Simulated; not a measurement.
Species: Rf2+. Configuration: [Rn] 5f13 6d2 7s1 (not the ground configuration).

Calculated with a radial shooting solver on a logarithmic mesh with Libxc functionals: Dirac Kohn-Sham, LDA (Slater exchange, Perdew-Wang correlation), spin-unpolarised, spherical densities, point nucleus; open shells fill j = l - 1/2 first.

Energy parts (hartree):
part                        energy
total                  -38758.6818
kinetic                 51991.4044
electron-nucleus      -104232.0608
Hartree                 14068.9220
exchange-correlation     -586.9474

Orbitals (lengths in bohr, moments of r in powers of bohr):
1s1/2: occ. 2; eigenvalue (hartree) -5795.150; <r^2> 0.0001801
2s1/2: occ. 2; eigenvalue (hartree) -1137.634; <r^2> 0.002598
2p1/2: occ. 2; eigenvalue (hartree) -1100.371; <r^2> 0.001735
2p3/2: occ. 4; eigenvalue (hartree) -835.6758; <r^2> 0.002889
3s1/2: occ. 2; eigenvalue (hartree) -298.5261; <r^2> 0.01699
3p1/2: occ. 2; eigenvalue (hartree) -281.7732; <r^2> 0.01506
3p3/2: occ. 4; eigenvalue (hartree) -218.8464; <r^2> 0.02107
3d3/2: occ. 4; eigenvalue (hartree) -193.9991; <r^2> 0.01555
3d5/2: occ. 6; eigenvalue (hartree) -182.3401; <r^2> 0.01711
4s1/2: occ. 2; eigenvalue (hartree) -81.93261; <r^2> 0.07703
4p1/2: occ. 2; eigenvalue (hartree) -74.16703; <r^2> 0.07572
4p3/2: occ. 4; eigenvalue (hartree) -56.77447; <r^2> 0.1009
4d3/2: occ. 4; eigenvalue (hartree) -44.98577; <r^2> 0.09722
4d5/2: occ. 6; eigenvalue (hartree) -41.98637; <r^2> 0.1047
4f5/2: occ. 6; eigenvalue (hartree) -26.44251; <r^2> 0.09263
4f7/2: occ. 8; eigenvalue (hartree) -25.58991; <r^2> 0.09599
5s1/2: occ. 2; eigenvalue (hartree) -20.08260; <r^2> 0.3078
5p1/2: occ. 2; eigenvalue (hartree) -16.81037; <r^2> 0.3256
5p3/2: occ. 4; eigenvalue (hartree) -12.11286; <r^2> 0.4341
5d3/2: occ. 4; eigenvalue (hartree) -7.44307; <r^2> 0.5120
5d5/2: occ. 6; eigenvalue (hartree) -6.75736; <r^2> 0.5546
5f5/2: occ. 6; eigenvalue (hartree) -1.50379; <r^2> 0.9832
5f7/2: occ. 7; eigenvalue (hartree) -1.38949; <r^2> 1.044
6s1/2: occ. 2; eigenvalue (hartree) -3.61336; <r^2> 1.426
6p1/2: occ. 2; eigenvalue (hartree) -2.58316; <r^2> 1.727
6p3/2: occ. 4; eigenvalue (hartree) -1.78614; <r^2> 2.522
6d3/2: occ. 2; eigenvalue (hartree) -0.71987; <r^2> 5.163
6d5/2: occ. 0; eigenvalue (hartree) -0.66677; <r^2> 5.785
7s1/2: occ. 1; eigenvalue (hartree) -0.75670; <r^2> 8.668

The highest occupied level is 6d3/2 at -19.589 eV. The density falls to 0.001 e/bohr^3 at r = 4.10 bohr. Summed over all electrons, <r^2> = 60.36 bohr^2, which gives a Langevin (diamagnetic) susceptibility term of -47.8 x 10^-6 cm^3/mol.

The run behind this took 0.31 s on one thread (processor not recorded).
